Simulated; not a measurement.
Results of a calculation; reference values are marked as such.
Problem. The mean radii <r> (bohr) of the occupied orbitals of an atom or ion are listed with their occupations. Code: a radial shooting solver on a logarithmic mesh with Libxc functionals. Model: Dirac Kohn-Sham, PBEsol, spin-unpolarised, spherical densities, finite nucleus; Fermi nuclear charge, rms radius of each element as measured or else 0.836 A^(1/3) + 0.57 fm.

orbital  occ.      <r>
1s1/2       2  0.01163
2s1/2       2  0.04786
2p1/2       2  0.03805
2p3/2       4  0.04974
3s1/2       2   0.1254
3p1/2       2   0.1169
3p3/2       4   0.1378
3d3/2       4   0.1180
3d5/2       6   0.1240
4s1/2       2   0.2701
4p1/2       2   0.2666
4p3/2       4   0.3061
4d3/2       4   0.2992
4d5/2       6   0.3104
4f5/2       6   0.2921
4f7/2       8   0.2974
5s1/2       2   0.5462
5p1/2       2   0.5610
5p3/2       4   0.6438
5d3/2       4   0.7007
5d5/2       6   0.7290
6s1/2       2    1.210
6p1/2       2    1.348
6p3/2       4    1.646
5f5/2       6    1.036
5f7/2       8    1.081
7s1/2       1    3.400

Name the element and its charge. Open shells, if any, fill j = l - 1/2 first.

Solution. Z = 102, nobelium, charge +1: No+ in [Rn] 5f14 7s1. The 1s radius gives Z: for a bare nucleus <r> = (2 gamma + 1)/(2Z) with gamma = sqrt(1 - (Z/c)^2), 0.01145 bohr for Z = 102, and screening makes it slightly larger (0.01163 here). The occupations add up to 101, and the charge is Z minus that.

Cost: the calculation behind this took 0.22 s of wall time on one thread (processor not recorded).
